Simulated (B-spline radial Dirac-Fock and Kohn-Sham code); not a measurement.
**Auger decay of the 4p3/2 hole in Bh³⁺**

System: the Bh³⁺ ion in the configuration [Rn] 5f14 6d4 (predicted ground configuration).

Method: one-electron (LDA, Dirac) transition rates at Dirac-Fock energies. Computed with a radial atomic solver. Kinetic energies are configuration averages from the vacuum level; the two-hole energies are estimated from single-hole states.

| transition | kinetic energy (eV) | width (meV) | share (%) |
| --- | --- | --- | --- |
| N3-N5O3 | 7.43 | 1410 | 12.9 |
| N3-N4O4 | 61.46 | 232 | 2.1 |
| N3-N4O5 | 83.74 | 328 | 3.0 |
| N3-N5O4 | 155.8 | 1390 | 12.7 |
| N3-N5O5 | 179.5 | 1620 | 14.8 |
| N3-N6O1 | 220.3 | 165 | 1.5 |
| N3-N7O1 | 247.0 | 380 | 3.5 |
| N3-N5P1 | 293.7 | 297 | 2.7 |
| N3-N5P2 | 329.8 | 289 | 2.6 |
| N3-N7O2 | 347.8 | 230 | 2.1 |
| N3-N5O6 | 353.9 | 294 | 2.7 |
| N3-N5O7 | 358.3 | 349 | 3.2 |
| N3-N5P3 | 360.9 | 221 | 2.0 |
| N3-N6O3 | 476.2 | 574 | 5.2 |
| N3-N7O3 | 503.0 | 692 | 6.3 |
| N3-O3O5 | 1098.5 | 143 | 1.3 |

Coster-Kronig rates are the weakest part of this model and often come out 1.5 to 2.5 times too large. Channels within a few eV of threshold rest on estimated energies and may be closed in reality. The listed channels hold 79 % of the non-radiative rate. Summed by principal shells, of 10.9 eV in all: NNO 77.6 %, NNP 12.5 %, NOO 7.8 %, NOP 1.3 %, NNN 0.7 %.
